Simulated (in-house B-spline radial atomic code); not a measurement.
Whole-atom quantities along the 93-electron series, configuration [Rn] 5f7. Breit and QED terms are first order and not part of the total energy; the density at the nucleus is averaged over the nuclear charge. Computed with an all-electron radial atomic-structure program (B-spline basis): Dirac-Hartree-Fock, average of the configuration, finite nuclei.

For ions that NIST doesn't list, the configuration is carried over from the isoelectronic series.

```
  ion    Z  E/Z² (Eh)  Σ<r²> (bohr²)  n(0)/Z³ (bohr⁻³)  Lamb diamagnetic shielding (ppm)  repulsion over attraction  Breit energy (eV)  vacuum polarisation (eV)  Dirac less non-relativistic energy (Eh)
Sg13+  106    -3.6197         25.881            14.541                           18226.2                     0.1221             1690.7                    -531.4                                 -4803.79
Bh14+  107          ?              ?                 ?                                 ?                          ?                  ?                         ?                                        ?
Hs15+  108    -3.6663         23.488            16.376                           18943.4                    0.11926            1818.39                   -606.12                                 -5289.21
Mt16+  109    -3.6899         22.427            17.265                           19314.1                    0.11784            1885.35                   -646.92                                  -5547.5
Ds17+  110          ?              ?                 ?                                 ?                          ?                  ?                         ?                                        ?
Rg18+  111    -3.7381         20.529            19.429                           20088.7                    0.11493            2026.44                   -738.85                                 -6101.73
Cn19+  112    -3.7626         19.676            20.621                           20492.6                    0.11347            2100.67                   -789.98                                 -6397.99
Fl21+  114    -3.8128         18.132            23.298                           21337.4                    0.11049            2257.14                   -904.34                                 -7032.44
Mc22+  115    -3.8385          17.43            24.853                           21780.9                    0.10898            2339.72                   -968.67                                 -7372.61
Lv23+  116    -3.8646          16.77             26.45                           22237.7                    0.10747            2425.21                  -1037.47                                 -7727.92
Ts24+  117          ?              ?                 ?                                 ?                          ?                  ?                         ?                                        ?
Og25+  118    -3.9183         15.561            30.148                             23201                    0.10439            2606.11                  -1192.78                                  -8490.9
```

Q: Fill in the row of Bh14+.

A: E/Z² (Eh): -3.6429; Σ<r²> (bohr²): 24.635; n(0)/Z³ (bohr⁻³): 15.411; Lamb diamagnetic shielding (ppm): 18580.1; repulsion over attraction: 0.12069; Breit energy (eV): 1753.47; vacuum polarisation (eV): -567.36; Dirac less non-relativistic energy (Eh): -5040.95.

Q: Fill in the row of Ds17+.

A: E/Z² (Eh): -3.7138; Σ<r²> (bohr²): 21.444; n(0)/Z³ (bohr⁻³): 18.265; Lamb diamagnetic shielding (ppm): 19695.4; repulsion over attraction: 0.1164; Breit energy (eV): 1954.65; vacuum polarisation (eV): -690.97; Dirac less non-relativistic energy (Eh): -5818.

Q: Fill in the row of Ts24+.

A: E/Z² (Eh): -3.8912; Σ<r²> (bohr²): 16.148; n(0)/Z³ (bohr⁻³): 28.228; Lamb diamagnetic shielding (ppm): 22711; repulsion over attraction: 0.10593; Breit energy (eV): 2513.98; vacuum polarisation (eV): -1112.13; Dirac less non-relativistic energy (Eh): -8100.57.

Q: With what power of Z does the column «Dirac less non-relativistic energy (Eh)» change over this range?

A: A fit of the logarithm of its size against log Z from Z = 106 to 118 has slope 5.31. An unscreened hydrogenic electron would give 4 at low Z; screening makes the apparent power larger near the neutral end, and relativity raises it again at high Z.

Cost: 24 timed runs behind this needed 0.08 to 2.6 s of wall time each (median 0.55 s), on one thread (processor not recorded).
